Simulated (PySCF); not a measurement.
H₃AlAsFO (SMILES [OH][Al]([F])[AsH2]), singlet, at the geometry of the source list; PBE0/6-31G, IEF-PCM(toluene) (PySCF).

The PySCF input:
```python
from pyscf import gto, scf, dft, solvent

mol = gto.M(
    atom='''
Al    0.379500    0.421900    0.061200
As   -1.430400   -1.131600    0.136900
H    -1.238700   -1.322700   -1.349600
H    -2.370500    0.011300   -0.170800
F     0.250500    1.812900   -0.849400
O     1.780800    0.133100    0.874900
H     2.628700    0.075100    1.296700
''',
    basis='6-31g',
    charge=0,
    spin=0,
    verbose=4,
)

mf = dft.RKS(mol)
mf.xc = 'pbe0'
mf = mf.PCM()
mf.with_solvent.method = 'IEF-PCM'
mf.with_solvent.eps = 2.3741
mf.with_solvent.lebedev_order = 41
mf.kernel()
mf.analyze()
```

The log (banner, timings and long lists left out):

```
PySCF version 2.14.0

[INPUT] verbose = 4
[INPUT] num. atoms = 7
[INPUT] num. electrons = 66
[INPUT] charge = 0
[INPUT] spin (= nelec alpha-beta = 2S) = 0
[INPUT] symmetry False subgroup None
[INPUT] Mole.unit = angstrom
[INPUT] Symbol           X                Y                Z      unit          X                Y                Z       unit  Magmom
[INPUT]  1 Al     0.379500000000   0.421900000000   0.061200000000 AA    0.717151064272   0.797275451954   0.115651238823 Bohr   0.0
[INPUT]  2 As    -1.430400000000  -1.131600000000   0.136900000000 AA   -2.703064248578  -2.138414082558   0.258703506453 Bohr   0.0
[INPUT]  3 H     -1.238700000000  -1.322700000000  -1.349600000000 AA   -2.340803750499  -2.499540744962  -2.550374377713 Bohr   0.0
[INPUT]  4 H     -2.370500000000   0.011300000000  -0.170800000000 AA   -4.479595778281   0.021353905208  -0.322765222076 Bohr   0.0
[INPUT]  5 F      0.250500000000   1.812900000000  -0.849400000000 AA    0.473376394204   3.425884491224  -1.605133370206 Bohr   0.0
[INPUT]  6 O      1.780800000000   0.133100000000   0.874900000000 AA    3.365224282625   0.251522547180   1.653321386382 Bohr   0.0
[INPUT]  7 H      2.628700000000   0.075100000000   1.296700000000 AA    4.967523063644   0.141918431955   2.450407865724 Bohr   0.0

nuclear repulsion = 308.934979577721
number of shells = 34
number of NR pGTOs = 192
number of NR cGTOs = 64
basis = 6-31g
ecp = {}

******** <class 'pyscf.solvent._attach_solvent.PCMRKS'> ********
method = PCMRKS
initial guess = minao
damping factor = 0
level_shift factor = 0
DIIS = <class 'pyscf.scf.diis.CDIIS'>
diis_start_cycle = 1
diis_space = 8
diis_damp = 0
SCF conv_tol = 1e-09
SCF conv_tol_grad = None
SCF max_cycles = 50
direct_scf = True
direct_scf_tol = 1e-13
XC library pyscf.dft.libxc version 7.1.2
    S. Lehtola, C. Steigemann, M. J. T. Oliveira, and M. A. L. Marques,  SoftwareX 7, 1–5 (2018)
XC functionals = pbe0
    C. Adamo and V. Barone,  J. Chem. Phys. 110, 6158 (1999)
    M. Ernzerhof and G. E. Scuseria,  J. Chem. Phys. 110, 5029 (1999)
radial grids:
    Treutler-Ahlrichs [JCP 102, 346 (1995); DOI:10.1063/1.469408] (M4) radial grids

becke partition: Becke, JCP 88, 2547 (1988); DOI:10.1063/1.454033
pruning grids: <function nwchem_prune>
grids dens level: 3
symmetrized grids: False
atomic radii adjust function: <function treutler_atomic_radii_adjust>
small_rho_cutoff = 0
******** <class 'pyscf.solvent.pcm.PCM'> (In testing) ********

WARN: PCM is an experimental feature. It is still in testing.
Features and APIs may be changed in the future.

lebedev_order = 41 (590 grids per sphere)
eps = 2.3741
frozen = False
Set gradient conv threshold to 3.16228e-05
Initial guess from minao.
tot grids = 97376
PCM E_diel = -0.000722973929017236
Solvent Energy = -0.000722973929017236
init E= -2653.71554066115
  HOMO = -0.302067240480767  LUMO = -0.0700100727248278  gap/eV = 6.31460
PCM E_diel = -0.0120733495862406
Solvent Energy = -0.0120733495862406
cycle= 1 E= -2654.12366786452  delta_E= -0.408  |g|= 0.967  |ddm|= 2.49
  HOMO = -0.155312268848935  LUMO = 0.00456414306102593  gap/eV = 4.35046
PCM E_diel = -0.0059463009852256
Solvent Energy = -0.0059463009852256
cycle= 2 E= -2653.83760347721  delta_E= 0.286  |g|= 1.56  |ddm|= 2.26
  HOMO = -0.27003912843911  LUMO = -0.0172468957380345  gap/eV = 6.87883
PCM E_diel = -0.00751997983582379
Solvent Energy = -0.00751997983582379
cycle= 3 E= -2654.29604532428  delta_E= -0.458  |g|= 0.103  |ddm|=  1.5
  HOMO = -0.282343021122126  LUMO = -0.0177200826614601  gap/eV = 7.20076
PCM E_diel = -0.00788310279013568
Solvent Energy = -0.00788310279013568
cycle= 4 E= -2654.29781771483  delta_E= -0.00177  |g|= 0.0592  |ddm|= 0.164
  HOMO = -0.280626944955321  LUMO = -0.0166946258370371  gap/eV = 7.18196
PCM E_diel = -0.00770620068598244
Solvent Energy = -0.00770620068598244
cycle= 5 E= -2654.29835419346  delta_E= -0.000536  |g|= 0.0137  |ddm|= 0.0477
  HOMO = -0.279323978189561  LUMO = -0.0163420798077256  gap/eV = 7.15610
PCM E_diel = -0.00771038879818655
Solvent Energy = -0.00771038879818655
cycle= 6 E= -2654.29839340913  delta_E= -3.92e-05  |g|= 0.00197  |ddm|= 0.0171
  HOMO = -0.279042457724323  LUMO = -0.01624509470077  gap/eV = 7.15108
PCM E_diel = -0.00770496616495164
Solvent Energy = -0.00770496616495164
cycle= 7 E= -2654.29839408162  delta_E= -6.72e-07  |g|= 0.000371  |ddm|= 0.00241
  HOMO = -0.279120265003519  LUMO = -0.0162634913997279  gap/eV = 7.15270
PCM E_diel = -0.00770723602926981
Solvent Energy = -0.00770723602926981
cycle= 8 E= -2654.29839414938  delta_E= -6.78e-08  |g|= 4.23e-05  |ddm|= 0.000968
  HOMO = -0.279117699133023  LUMO = -0.016265912271475  gap/eV = 7.15256
PCM E_diel = -0.00770724976622887
Solvent Energy = -0.00770724976622887
cycle= 9 E= -2654.29839415023  delta_E= -8.45e-10  |g|= 7.5e-06  |ddm|= 0.000121
  HOMO = -0.279117197395271  LUMO = -0.0162645436548394  gap/eV = 7.15259
PCM E_diel = -0.00770727642036468
Solvent Energy = -0.00770727642036468
Extra cycle  E= -2654.29839415023  delta_E= -4.55e-12  |g|= 9.35e-06  |ddm|= 1.93e-05
converged SCF energy = -2654.29839415023
**** SCF Summaries ****
Total Energy =                       -2654.298394150230251
Nuclear Repulsion Energy =             308.934979577720526
One-electron Energy =                -4313.944507041202087
Two-electron Energy =                 1350.718840589671345
Two-electron Coulomb Energy =         1472.303749685217326
DFT Exchange-Correlation Energy =     -121.584909095546095
HOMO-LUMO gap [eV] =                     7.152585027312270
**** MO energy ****
MO #1   energy= -426.134539607906  occ= 2
MO #2   energy= -56.2122914804161  occ= 2
MO #3   energy= -53.9245981635752  occ= 2
MO #4   energy= -48.1742187585411  occ= 2
MO #5   energy= -48.1737337693976  occ= 2
MO #6   energy= -48.1731249441513  occ= 2
MO #7   energy= -24.7324301829908  occ= 2
MO #8   energy= -19.2049750693658  occ= 2
MO #9   energy= -7.02553997606248  occ= 2
MO #10  energy= -5.06725510336777  occ= 2
MO #11  energy= -5.06518551593451  occ= 2
MO #12  energy= -5.06280079101492  occ= 2
MO #13  energy= -4.24099490078307  occ= 2
MO #14  energy= -2.77203618737895  occ= 2
MO #15  energy= -2.76982576726754  occ= 2
MO #16  energy= -2.76857834497173  occ= 2
MO #17  energy= -1.60680356840243  occ= 2
MO #18  energy= -1.60567590373047  occ= 2
MO #19  energy= -1.60388312791432  occ= 2
MO #20  energy= -1.60247544513787  occ= 2
MO #21  energy= -1.60112974263438  occ= 2
MO #22  energy= -1.16546523192675  occ= 2
MO #23  energy= -1.00097697239244  occ= 2
MO #24  energy= -0.662137698288797 occ= 2
MO #25  energy= -0.561643139051335 occ= 2
MO #26  energy= -0.450378010147102 occ= 2
MO #27  energy= -0.407409577013935 occ= 2
MO #28  energy= -0.406073414414374 occ= 2
MO #29  energy= -0.384872171374731 occ= 2
MO #30  energy= -0.350940664107756 occ= 2
MO #31  energy= -0.338970858786047 occ= 2
MO #32  energy= -0.319989933417699 occ= 2
MO #33  energy= -0.279117197395271 occ= 2
MO #34  energy= -0.0162645436548394 occ= 0
MO #35  energy= -0.00929536677332932 occ= 0
MO #36  energy= 0.0382976297534325 occ= 0
MO #37  energy= 0.0528632810465486 occ= 0
MO #38  energy= 0.0756550819440278 occ= 0
MO #39  energy= 0.104273697257047  occ= 0
MO #40  energy= 0.165758328862147  occ= 0
MO #41  energy= 0.187283356667169  occ= 0
 ** Mulliken pop on meta-lowdin orthogonal AOs  **
 ** Mulliken pop  **
 ** Mulliken atomic charges  **
charge of    0Al =      0.99544
charge of    1As =     -0.15435
charge of    2H =      0.01537
charge of    3H =      0.01571
charge of    4F =     -0.50120
charge of    5O =     -0.73507
charge of    6H =      0.36409
Dipole moment(X, Y, Z, Debye):  1.13780, -0.97284,  0.88472
```
